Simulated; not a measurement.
All-electron atom: the einsteinium ion Es+ in [Rn] 5f10 7s1 7p1 (not the ground configuration). Method: scalar-relativistic Kohn-Sham, r2SCAN, spin-unpolarised, spherical densities, finite nucleus; meta-GGA in the generalised Kohn-Sham scheme; Fermi nuclear charge, rms radius 5.85 fm (estimated from 0.836 A^(1/3) + 0.57 fm); computed with a radial shooting solver on a logarithmic mesh with Libxc functionals.

Radial electron density D(r) = 4 pi r^2 rho(r):

r (bohr)  D(r) (e/bohr)
0.001583          55.23
0.001873          65.76
0.002198          76.86
0.002579          88.78
0.003027          101.2
0.00358           114.1
0.004202          125.6
0.004931          135.4
0.005833          142.9
0.006845          146.5
0.008032          146.3
0.009502          142.2
0.01115           136.0
0.01309           130.1
0.01548           127.4
0.01816           131.6
0.02132           143.7
0.02522           163.4
0.02959           183.4
0.03473           197.0
0.04108           197.4
0.04821           184.4
0.05657           166.7
0.06692           157.5
0.07853           166.0
0.09216           184.7
0.1081            194.5
0.1279            179.2
0.1501            147.7
0.1762            125.4
0.2084            129.0
0.2446            143.1
0.287             139.4
0.3395            108.1
0.3984            73.00
0.4675            53.86
0.5531            50.30
0.649             48.50
0.7616            40.96
0.901             30.48
1.057             22.54
1.241             16.93
1.468             11.99
1.722             7.692
2.021             4.300
2.391             2.123
2.806             1.172
3.293            0.8113
3.864            0.6333
4.571            0.4481
5.364            0.2663
6.295            0.1249
7.446           0.04235
8.738           0.01116
10.25          0.002099
12.13         0.0002400

D(r) has 4 maxima, at r = 0.00736, 0.0379, 0.107, 0.261 bohr, and minima at 0.0154, 0.0669, 0.186 bohr, inside which lie 1.82, 10.71, 30.15 electrons.

Run time: the calculation behind this took 0.24 s of wall time on one thread (processor not recorded).
